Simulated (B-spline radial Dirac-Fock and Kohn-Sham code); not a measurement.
X-ray form factors of darmstadtium in several charge states

Calculated with a B-spline atomic structure program, using Dirac-Fock orbitals of the configuration average with a finite nucleus.

Configurations: Ds³²⁺ [Xe] 4f14 5d10; Ds³³⁺ [Xe] 4f14 5d9; Ds³⁷⁺ [Xe] 4f14 5d5. The first column is f₀ of Ds³²⁺, the others are differences from it.

| s (Å⁻¹) | Ds³²⁺ | Δ Ds³³⁺ | Δ Ds³⁷⁺ |
| --- | --- | --- | --- |
| 0 | 78.000 | -1.000 | -5.000 |
| 0.1 | 77.378 | -0.970 | -4.856 |
| 0.2 | 75.565 | -0.883 | -4.442 |
| 0.3 | 72.718 | -0.753 | -3.815 |
| 0.4 | 69.069 | -0.596 | -3.054 |
| 0.5 | 64.890 | -0.431 | -2.248 |
| 0.7 | 56.016 | -0.145 | -0.820 |
| 0.9 | 47.825 | +0.022 | +0.053 |
| 1.1 | 41.122 | +0.069 | +0.336 |
| 1.4 | 33.732 | +0.024 | +0.141 |
